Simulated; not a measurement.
Results of a calculation; reference values are marked as such.
The rutherfordium ion Rf0.5+, 103.5 electrons, occupied as [Ne] 3s2 3p(1/2: 2, 3/2: 3.5) 3d10 4s2 4p6 4d10 4f14 5s2 5p6 5d10 5f14 6s2 6p6 6d2 7s2 (fractional occupations, a model configuration). Level of theory: Dirac Kohn-Sham, PBE, spin-unpolarised, spherical densities, finite nucleus; open shells fill j = l - 1/2 first; Fermi nuclear charge, rms radius 5.95 fm (estimated from 0.836 A^(1/3) + 0.57 fm) (a radial shooting solver on a logarithmic mesh with Libxc functionals).

Radial electron density D(r) = 4 pi r^2 rho(r):

r (bohr)  D(r) (e/bohr)
0.00107           49.85
0.001462          69.44
0.002013          94.35
0.00275           121.9
0.003757          148.8
0.005173          169.3
0.007068          175.5
0.009733          165.8
0.0133            151.7
0.01831           154.8
0.02502           183.2
0.03445           206.0
0.04707           187.6
0.06481           171.3
0.08855           200.1
0.1219            183.3
0.1666            136.9
0.2276            157.5
0.3134            117.6
0.4282            62.35
0.5897            59.25
0.8056            41.09
1.109             21.95
1.516             10.19
2.087             3.808
2.851             1.687
3.927            0.6480
5.364            0.1334
7.387           0.01015
10.09         0.0002405

D(r) has 5 maxima, at r = 0.00679, 0.0350, 0.0983, 0.239, 0.544 bohr, and minima at 0.0151, 0.0613, 0.171, 0.483 bohr, inside which lie 2.16, 10.66, 29.75, 63.35 electrons.

Timing: the run behind this took 0.29 s of wall time on one thread (processor not recorded).
